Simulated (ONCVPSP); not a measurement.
## Pu (Z = 94): ONCV pseudisation with PBE, scalar-relativistic reference atom.

ONCVPSP 4.0.1 input, shortened (lines: element, Z, core and valence counts, functional; n l f; lmax; l rc ep ncon nbas qcut; lloc lpopt rc5 dvloc0; l nproj debl; icmod fcfact rcfact), PBE, scalar-relativistic:

```
  Pu 94.00   13    5        4      upf
    1    0    2.00
    2    0    2.00
    2    1    6.00
    3    0    2.00
    3    1    6.00
    3    2   10.00
    4    0    2.00
    4    1    6.00
    4    2   10.00
    4    3   14.00
    5    0    2.00
    5    1    6.00
    5    2   10.00
    5    3    6.00
    6    0    2.00
    6    1    6.00
    6    2    1.00
    7    0    1.00
    3
    0    2.05    0.00    3    7    5.80
    1    2.65    0.00    3    7    4.00
    2    4.00    0.00    4    8    4.80
    3    1.25    0.00    4    8    9.50
    4    5    1.10    6.00
    0    2    0.80
    1    1    3.60
    2    2    1.80
    3    2    1.10
    3    2.50    1.80
```

Results:

| Item | Value |
| --- | --- |
| Cutoffs needed | 92 Ha and 168 Ha (the cutoffs (Ha) at which the residual kinetic energy of the hardest occupied pseudo-wave falls to 1 and 0.1 mHa per electron) |
| Ghost test | ghosts flagged at negative energy: s at -154.5 eV, p at -42.0 eV; GHOST(+) flagged for d at 109.1 eV; a true bound ghost makes a file unfit for plane-wave use |
| Configuration tests | 1 of 4 tests not solved or not reliable |
| rms error of d²Exc/dni dnj | 3.83 mHa without and 1.86 mHa with the model core |

Generation and tests took about 7.8 s on one core of a shared server CPU.
